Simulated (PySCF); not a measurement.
Finite-field polarisability of Zn²⁺ (zinc, charge +2)

[Ar] 3d10, closed-shell 1S. Calculation: PySCF 2.14, in aug-cc-pwCVTZ-PP with ECP10MDF (8s8p7d4f3g, 122 functions); scalar relativity through the core potential. Frozen: 3s2 3p6. Energy changes in a uniform field (μhartree):

```csv
axis,F (au),HF,MP2,CCSD,CCSD(T)
x,0.0096,-99.036,-115.591,-109.246,-111.970
x,0.0192,-396.257,-462.557,-437.147,-448.061
```

(1) Derive α along x at CCSD(T) from the two fields.

(2) And the mean polarisability at each level?

## Answers

(1) With ΔE = −αF²/2 − γF⁴/24, α = −(16 ΔE(F) − ΔE(2F))/(6F²) = 2.430 bohr³.

(2) HF 2.149, MP2 2.508, CCSD 2.370, CCSD(T) 2.430 bohr³.
